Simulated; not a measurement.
Removal energies from the neptunium ion Np5+, [Rn] 5f2, by Delta-SCF beside the eigenvalue of the level emptied. Method: scalar-relativistic Kohn-Sham, r2SCAN, spin-polarised, spherical densities, finite nucleus; meta-GGA in the generalised Kohn-Sham scheme; Fermi nuclear charge, rms radius of each element as measured or else 0.836 A^(1/3) + 0.57 fm; computed with a radial shooting solver on a logarithmic mesh with Libxc functionals. Open shells are filled with parallel spins first.

removed from,final configuration,Delta-SCF (eV),-eigenvalue (eV)
5f,[Rn] 5f1,65.755,57.572
6p,[Hg] 5f2 6p5,79.509,73.369
6s,[Xe] 4f14 5d10 5f2 6s1 6p6,109.02,102.12
5d,[Xe] 4f14 5d9 5f2 6s2 6p6,171.70,161.82

Cost: 5 timed runs behind this needed 0.3 s of wall time each, on one thread (processor not recorded).
